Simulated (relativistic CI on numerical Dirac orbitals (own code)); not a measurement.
**Rn III: computed level list**

These numbers are calculated, not measured: Dirac-Coulomb-Breit CI, orbitals from a KLI potential per configuration, QED by a radiative potential, valence Slater integrals scaled by 0.85, P86 correlation energy added to each configuration (own radial code, finite nucleus).

CI space (outside the closed core [Xe] 4f14 5d10): 6s2 6p4, 6s2 6p3 6d, 6s 6p5, 6s2 6p3 6f, 6s2 6p3 7s, 6p6, 6s2 6p3 7p, 6s 6p4 6d, 6s2 6p3 5f, 6s2 6p3 8s, 6s2 6p3 7d, 6s2 6p3 8p, 6s2 6p3 5g, 6s2 6p2 6d2, 6s2 6p 6d3, 6s2 6p 6d2 6f, 6s2 6p 6d2 7s, 6s2 6p 6d2 7p, 6s 6p2 6d3. Double excitations out of closed p, d and f shells are left out; levels of such configurations are missing from the list, as are those of other unlisted configurations, and high levels can miss mixing partners. These lack a partner that the ground configuration has and come out too high: 6s2 6p3 5f, 6s2 6p3 8s, 6s2 6p3 7d, 6s2 6p3 8p, 6s2 6p3 5g.

The lowest level is 6s2 6p4 3P_2, with 75 % of that term; Hund's rules for 6s2 6p4 give 3P with J = 2, in agreement.

```
No.  Configuration  Term  J  E (cm⁻¹)    %  Next component (%)  Landé g
  1        6s2 6p4    3P  2       0.0   75               23 1D    1.381
  2        6s2 6p4    1S  0   10738.1   49               49 3P         
  3        6s2 6p4    3P  1   31770.7   98      1 6s 6p4 6d 3P    1.502
  4        6s2 6p4    1D  2   37898.9   74               23 3P    1.120
  5        6s2 6p4    3P  0   76089.2   49               48 1S         
  6    6p3(4S°) 7s   5S°  2  108265.1   41              34 3P°    1.628
  7    6p3(4S°) 7s   3S°  1  109643.9   19              16 3D°    1.182
  8    6p3(2P°) 6d   3D°  2  109707.0   27              26 3F°    1.118
  9    6p3(4S°) 6d   5D°  3  111067.3   40              24 3F°    1.279
 10    6p3(4S°) 6d   5D°  1  111981.4   35              21 3P°    1.394
 11    6p3(4S°) 6d   5D°  0  112172.2   52              39 3P°         
 12    6p3(4S°) 6d   5D°  4  112388.9   48              36 3F°    1.334
 13    6p3(2P°) 6d   3P°  2  113253.1   29              28 3D°    1.318
 14    6p3(4S°) 6d   3D°  3  124650.5   29              23 3G°    1.109
 15    6p3(4S°) 6d   3D°  1  126490.5   44              18 3P°    1.006
 16         6s 6p5   3P°  2  132667.7   42   27 6s2 6p3 6d 5D°    1.460
 17    6p3(4S°) 7p    5P  1  133105.9   31               28 3P    1.590
 18    6p3(4S°) 7p    5P  2  133610.0   27               26 3P    1.354
 19    6p3(4S°) 6d   3D°  1  136879.2   28              25 5D°    1.088
 20    6p3(4S°) 7s   5S°  2  138632.4   42              36 3D°    1.509
 21    6p3(4S°) 7p    5P  3  139776.8   44               38 3D    1.426
 22    6p3(4S°) 7p    3P  1  140211.2   40               18 3S    1.560
 23    6p3(2D°) 6d   1S°  0  140973.8   38              32 5D°         
 24    6p3(2D°) 7s   3D°  1  141133.8   45              36 3S°    1.219
 25    6p3(2D°) 6d   3F°  3  141281.9   44              34 5D°    1.272
 26    6p3(2D°) 6d   3F°  2  141556.7   47              33 3D°    0.989
 27    6p3(4S°) 7p    3P  2  142273.2   44               19 1D    1.346
 28    6p3(4S°) 6d   5D°  4  142645.8   40              36 3G°    1.237
 29    6p3(4S°) 6d   3D°  3  144270.5   49              30 3G°    1.126
 30    6p3(2D°) 6d   3D°  1  145073.1   49       18 6s 6p5 3P°    0.994
 31    6p3(4S°) 7p    3P  0  145455.4   77               21 1S         
 32    6p3(2D°) 7s   3D°  3  146396.0   87   11 6s2 6p3 6d 3D°    1.327
 33    6p3(2D°) 6d   3D°  1  146440.6   31              28 1P°    1.018
 34    6p3(2D°) 7s   1D°  2  146720.8   46              24 3D°    1.048
 35    6p3(2D°) 6d   3P°  0  147361.6   36              33 1S°         
 36    6p3(2D°) 6d   3F°  4  148453.9   92               7 3G°    1.236
 37    6p3(2D°) 6d   3G°  5  150467.1  100                        1.200
 38    6p3(2D°) 6d   1G°  4  151104.5   62              32 3G°    1.030
 39    6p3(2P°) 5f    3F  3  153794.6   31               30 3G    1.005
 40    6p3(4S°) 5f    5F  4  154426.1   41               24 3F    1.214
 41    6p3(2D°) 6d   3D°  3  154685.5   54              17 3F°    1.213
 42    6p3(4S°) 5f    5F  5  155873.2   48               35 3G    1.269
 43    6p3(4S°) 5f    5F  2  156484.6   47               21 3D    0.978
 44    6p3(2P°) 6d   3F°  2  156569.3   26              23 1D°    1.009
 45    6p3(2D°) 6d   3S°  1  156814.7   30   27 6s2 6p3 7s 3P°    1.468
```

Energies count from the lowest computed level; ° marks odd parity. Percentages are summed over parent terms; the parents shown are those of the largest component, closed shells are left out there.

The mean weight of the leading LS term, summed over parents, in these 45 levels is 47 %, and that of the leading jj configuration (from the same eigenvectors) 79 %, so jj coupling describes them better and the LS labels are nominal.

For a near-neutral ion this model can misplace configurations by up to about 10,000 cm⁻¹ (more where the count of f electrons changes) and terms by 10 to 25 % of their spread. Rates follow the energies as ν³ (E1, M1) or ν⁵ (E2), so they and the lifetimes can be off by large factors. The fine structure of a lone outer electron comes out too small, for d and f at times inverted, and misplaced configurations move strength between like terms.

LS names give the leading component of a level, which can be under half, so a name can repeat, a term be missing and a line seem to break the LS rules.

Cost: the calculation behind this took 4.8 s (wall time) on one thread of Intel Xeon Platinum 8259CL (Skylake/Cascade Lake). The host was shared, so the time is rough.
